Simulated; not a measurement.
Isolated molecules relaxed with PBE0-D4/def2-TZVP; ΔE leaves out vibrations. CCSD(T)/CBS adds triple-zeta CCSD(T) − MP2 to the extrapolated MP2 energy (def2 sets, frozen cores). DFT in def2-TZVPP. HSE06 is defined as in plane-wave codes. Elements past krypton have def2 core potentials. For In, Se outer-core shells are correlated without core-valence functions, which leaves a few kJ/mol of doubt a bond. Scalar relativity is left out up to krypton. Each species was taken in one conformer, which may not be the lowest.

`C[N](C)[InH2]` + `FB[SeH]` → `C[Se]BF` + `C[NH][InH2]`  (substitution at a C–N bond)

`C[N](C)[InH2]`:

Z-matrix (Å, degrees):
```
C
N 1 1.438
H 1 1.093 2 111.1
H 1 1.102 2 111.8 3 120.2
H 1 1.102 2 111.8 3 -120.2
C 2 1.438 1 112.4 3 179.9
In 2 2.019 1 123.8 3 -0.2
H 6 1.102 2 111.8 1 -59.7
H 6 1.102 2 111.8 1 59.8
H 6 1.093 2 111.1 1 -179.9
H 7 1.712 2 113.9 1 -180.0
H 7 1.712 2 113.9 1 0.0
```

`FB[SeH]`:

```xyz
5

F    -1.575    0.168    0.933
B    -0.437    0.302    0.278
Se    0.442   -1.302   -0.353
H     0.015    1.390    0.092
H     1.556   -0.558   -0.950
```

`C[Se]BF`:

Cartesian coordinates in Å:
```
C 1.106 -0.710 -0.057
Se -0.748 -0.922 0.512
B -1.381 0.841 0.086
F -2.646 1.145 0.322
H 1.251 0.303 -0.425
H 1.756 -0.894 0.796
H 1.314 -1.428 -0.847
H -0.652 1.665 -0.386
```

`C[NH][InH2]`:

Cartesian coordinates in Å:
```
C 0.126 0.571 1.202
N -0.337 0.467 -0.160
In 0.022 -1.005 -1.481
H 0.738 -0.298 1.458
H -0.698 0.607 1.928
H 0.749 1.461 1.370
H -0.907 1.251 -0.437
H -0.697 -0.791 -3.019
H 1.004 -2.264 -0.861
```

```
          level  ΔE (kJ/mol)
     r2SCAN0-D4        -23.4
       HSE06-D4        -23.5
        ωB97M-V        -24.0
         revPBE        -28.6
        r2SCANh        -23.9
        r2SCAN0        -24.1
  HF/def2-TZVPP        -24.9
CCSD/def2-TZVPP        -22.3
```

(1) What does CCSD(T)/CBS give? (An estimate is asked.)

(2) What do rigid-rotor, harmonic-oscillator terms from PBE0-D4/def2-TZVP frequencies (298.15 K, 1 bar) make of the CCSD(T)/CBS value? (Estimate.)

Largest T1 diagnostic among the species: 0.017.

Answers

(1) The program gave: -22.7 kJ/mol. The listed levels differ from it by -0.7, -0.8, -1.3, -5.9, -1.2, -1.4, -2.2, 0.4 kJ/mol.

(2) The calculation gave: ΔZPE = +4.7 kJ/mol, ΔH = -16.5 kJ/mol, ΔS = 22 J/(mol·K), ΔG = -23.1 kJ/mol.

At CCSD(T), def2-SVP lies +21.6 kJ/mol from the extrapolated value and def2-TZVPP +0.7 kJ/mol. Leaving LDA and LC-ωPBE aside and taking each functional with its dispersion term where it has one, the values, not all of them listed here, spread over 4.2 kJ/mol, from B2PLYP to CAM-B3LYP-D4. LDA lies +11.6 kJ/mol from PBE without D4.

CCSD(T)/CBS has its own doubt, a few kJ/mol and more with outer-core shells, so smaller differences from it don't rank the levels.

Wall times of runs on species here (5 to 12 atoms): PBE0-D4/def2-TZVPP single point (4 runs), 1.6 to 3 s each on 2 to 4 threads; HSE06-D4/def2-TZVPP single point, 2.8 s on 2 threads; B3LYP-D4/def2-TZVPP single point (4 runs), 2.1 to 4.8 s each on 2 to 4 threads; B97M-V/def2-TZVPP single point (4 runs), 5.5 to 12 s each on 2 to 4 threads; PBE0-D4/def2-TZVP relaxation (4 runs), 13 to 37 s each on 2 to 4 threads; PBE0-D4/def2-TZVP vibrational analysis (4 runs), 41 s to 2.3 min each on 2 to 4 threads. The processor wasn't recorded. The program was a development build.
